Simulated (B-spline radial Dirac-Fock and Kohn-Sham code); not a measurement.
**Binding energies of Cm⁷³⁺**

System: Cm⁷³⁺, configuration 1s2 2s2 2p6 3s2 3p6 3d5; nuclear rms radius 5.8153 fm (A = 247).

Input file task.json (cfg lists n, l and occupation; rrms is the nuclear radius in fm):

```json
{"items": [{
  "Z": 96,
  "q": 73,
  "cfg": [[1, 0, 2], [2, 0, 2], [2, 1, 6], [3, 0, 2], [3, 1, 6], [3, 2, 5]],
  "A": 247,
  "rrms": 5.8153,
  "do": ["binding"]
}]}
```

Run with: `python xray_run.py task.json out`

Model: Dirac-Fock ΔSCF + Breit + QED. Program: a radial B-spline solver. Correlation energy is missing from these numbers. Energies are counted from the vacuum level.

All terms are in eV, carry their sign (relaxation lowers the binding energy) and add up to the binding energy; ⟨r⟩ is the mean radius of the orbital in the initial state.

```csv
subshell,−ε (Koopmans),relaxation,Breit,self-energy,vacuum polarisation,binding energy,⟨r⟩ (bohr)
K,134984.4,-51.46,-556.54,-407.50,108.44,134077.4,0.013
L1,30340.8,-15.19,-71.51,-69.63,17.96,30202.4,0.053
L2,29510.7,-19.64,-116.35,-8.04,2.53,29369.2,0.042
L3,24714.6,-14.70,-59.27,-6.91,-0.45,24633.2,0.053
M1,11487.1,-2.20,-16.98,-17.87,4.60,11454.7,0.133
M2,11134.9,-2.83,-27.47,-2.78,0.76,11102.6,0.124
M3,9904.5,-1.98,-13.79,-2.29,-0.12,9886.3,0.141
"M4,5",9301.7,-2.73,-9.29,0.33,-0.13,9289.9,0.125
```

For the deepest level, K (1s), the Breit terms make up -0.415 % of the binding energy, QED -0.223 % and orbital relaxation -0.038 %.

Spin-orbit splittings: 2p 4735.9 eV, 3p 1216.3 eV.

Going to the tabulated ground configuration of the next ion removes an electron from M4,5 (3d), computed at 9289.9 eV. NIST lists 9180 ± 90 eV as the ionisation energy of this species (theoretical), -109.92 eV from the computed value. Where a p, d or f shell is open in either ion the computed value averages over both j values and all terms, while the table refers to the lowest levels; that difference holds spin-orbit splitting (largest in heavy or highly charged ions), term energies where several electrons share open shells, and correlation, and it can reach 10 % or more.
